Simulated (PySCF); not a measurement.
NICS in rings of unrelated molecules.

Definitions: NICS(0) = −σiso at the ring centroid; NICS(1) = −σiso and NICS(1)zz = −σzz at ±1 Å along the ring normal z. Level: GIAO PBE0/pcSseg-1 (PySCF, non-relativistic, gas phase) on the GFN2-xTB geometries, one conformer each. Atom numbers follow the mapped SMILES.

Question: Order these rings by mean NICS(1)zz, lowest (most negative) first (ppm).
A. ring C3–C4–C5–C6–P7–C8 in `[CH:1]#[C:2][c:3]1[cH:4][cH:5][cH:6][p:7][c:8]1[N:9]([CH3:10])[CH3:11]`
B. ring C6–C7–C8 in `[CH3:1][N:2]([CH3:3])[C:4](=[O:5])[C@@H:6]1[CH:7]=[C:8]1[F:9]`
C. ring C3–C4–Si5–O6–Si7 in `[F:1][CH2:2][C@@H:3]1[CH2:4][SiH2:5][O:6][SiH2:7]1`
D. ring P3–C4–C5–C6–C7 in `[CH3:1][CH2:2][PH+:3]1[CH:4]=[CH:5][CH:6]=[CH:7]1` (charge +1)
E. ring C6–O7–C8–C9–C10 in `[F:1][c:2]1[cH:3][n:4][cH:5][c:6]2[o:7][cH:8][cH:9][c:10]12`
F. ring C4–C5–C6–N7–C8–C9 in `[CH:1]1=[CH:2][P:3]([c:4]2[cH:5][cH:6][n:7][cH:8][cH:9]2)[CH2:10][CH2:11]1`
G. ring C2–C3–P4–C5–C6 in `[CH3:1][c:2]1[cH:3][p-:4][cH:5][c:6]1[SiH3:7]` (charge -1)

Answer: G (-29.5), F (-27.1), E (-24.9), A (-22.0), B (-12.1), C (-2.4), D (-0.8).

```tsv
SMILES	ring	NICS(0)	NICS(1)	NICS(1)zz	HOMA	rms pucker (Å)	ring atoms with four or more neighbours
Cc1c[p-]cc1[SiH3]	5-membered ring with P; formal bonds all aromatic	-11.8	-11.4	-29.5	0.84	0.00	0
C1=CP(c2ccncc2)CC1	6-membered ring with N; formal bonds all aromatic	-6.8	-10.9	-27.1	0.99	0.01	0
Fc1cncc2occc12	5-membered ring with O; formal bonds all aromatic	-11.6	-10.3	-24.9	0.38	0.00	0
C#Cc1cccpc1N(C)C	6-membered ring with P; formal bonds all aromatic	-7.5	-9.6	-22.0	0.86	0.02	0
CN(C)C(=O)[C@@H]1C=C1F	3-membered carbocycle; formal bonds 1 double, 2 single	-34.7	-6.0	-12.1	–	0.00	1
FC[C@@H]1C[SiH2]O[SiH2]1	5-membered ring with O and 2 Si; formal bonds all single	-5.1	-2.9	-2.4	–	0.14	4
CC[PH+]1C=CC=C1	5-membered ring with P; formal bonds 2 double, 3 single	0.1	-2.8	-0.8	–	0.00	1
```

NICS(0) gives another order. The isotropic NICS(1) gives the same order. Over the 4 rings with a HOMA value its correlation coefficient with NICS(1)zz is -0.23. HOMA uses Krygowski's 1993 parameters; it is left out where a ring has a four-coordinate atom, a triple bond, no multiple bond or a kind of bond without parameters. NICS(1) and NICS(1)zz are means over the two faces.

Time and hardware: 7 timed runs behind this (PBE0/pcSseg-1 NMR shielding; inputs of 14 to 21 atoms) took 19 s to 2.4 min of wall time each (median 46 s), on one thread of Arm Neoverse N1 or Intel Xeon Platinum 8259CL (where recorded). Some hosts were shared with other jobs, which can slow a run.
